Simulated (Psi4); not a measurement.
C3H12InN, charge +3, doublet, at a GFN2-xTB geometry of the parent state (such geometries of metal compounds can be far from the true shape) (a state made from the parent by changing its charge; the spin is typed, not shown lowest) (all electrons, no relativity).

Psi4 was given this input:
```
memory 2 GB

molecule {
3 2
In   -0.23293961    0.00024518    0.04242891
C     0.35023993    2.26614986    0.21138313
H     1.43264345    2.31536444    0.19371083
H    -0.07777280    2.63692115    1.13553161
H    -0.11399881    2.69444573   -0.66928898
C     0.82745706   -0.30550006    2.10816435
H     1.77262321    0.22409967    2.08491199
H     0.93764707   -1.38288673    2.15851271
H     0.14600370    0.08050897    2.85740217
C    -1.83839924   -1.04718816   -1.08493309
H    -2.80917320   -0.75594008   -0.68966799
H    -1.70059162   -2.12135513   -0.97315695
H    -1.76459838   -0.76238733   -2.13334608
N     1.66964248   -0.80140164   -1.27984596
H     1.57194465   -1.79783494   -1.47019455
H     2.57767371   -0.67499805   -0.83581992
H     1.71835601   -0.33891010   -2.18637604
}

set {
  basis 3-21g
  reference uks
  scf_type pk
}

energy('pbe0')
print_variables()
```

Question: What does this run give for the nuclear repulsion energy, number of basis functions, total energy, <S^2>?

Answer: 
```yaml
nuclear_repulsion_energy: 496.4360 Eh
number_of_basis_functions: 93
total_energy: -5890.8972 Eh
"<S^2>": 0.755
```

These values belong to the state on which the SCF converged, which isn't shown to be the lowest.
